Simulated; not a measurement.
Values are calculated unless marked as measured or tabulated.
Q: The mean radii <r> (bohr) of the occupied orbitals of an atom or ion are listed with their occupations. Level of theory: Dirac Kohn-Sham, relativistic LDA (MacDonald-Vosko exchange, VWN5 correlation), spin-unpolarised, spherical densities, finite nucleus; Fermi nuclear charge, rms radius of each element as measured or else 0.836 A^(1/3) + 0.57 fm (a radial shooting solver on a logarithmic mesh with Libxc functionals).

| orbital | occ. | <r> |
|---|---|---|
| 1s1/2 | 2 | 0.01095 |
| 2s1/2 | 2 | 0.04496 |
| 2p1/2 | 2 | 0.03548 |
| 2p3/2 | 4 | 0.04773 |
| 3s1/2 | 2 | 0.1181 |
| 3p1/2 | 2 | 0.1098 |
| 3p3/2 | 4 | 0.1316 |
| 3d3/2 | 4 | 0.1125 |
| 3d5/2 | 6 | 0.1186 |
| 4s1/2 | 2 | 0.2538 |
| 4p1/2 | 2 | 0.2498 |
| 4p3/2 | 4 | 0.2906 |
| 4d3/2 | 4 | 0.2826 |
| 4d5/2 | 6 | 0.2938 |
| 4f5/2 | 6 | 0.2740 |
| 4f7/2 | 8 | 0.2793 |
| 5s1/2 | 2 | 0.5079 |
| 5p1/2 | 2 | 0.5191 |
| 5p3/2 | 4 | 0.6027 |
| 5d3/2 | 4 | 0.6467 |
| 5d5/2 | 6 | 0.6736 |
| 6s1/2 | 2 | 1.068 |
| 6p1/2 | 1 | 1.149 |
| 5f5/2 | 6 | 0.8316 |
| 6p3/2 | 4 | 1.349 |
| 5f7/2 | 8 | 0.8514 |

Name the element and its charge.

A: Z = 106, seaborgium, charge +7: Sg7+ in [Hg] 5f14 6p(1/2: 1, 3/2: 4). The 1s radius gives Z: for a bare nucleus <r> = (2 gamma + 1)/(2Z) with gamma = sqrt(1 - (Z/c)^2), 0.0107 bohr for Z = 106, and screening makes it slightly larger (0.01095 here). The occupations add up to 99, and the charge is Z minus that.

Run time: the run behind this needed 0.25 s of wall time on one thread (processor not recorded).
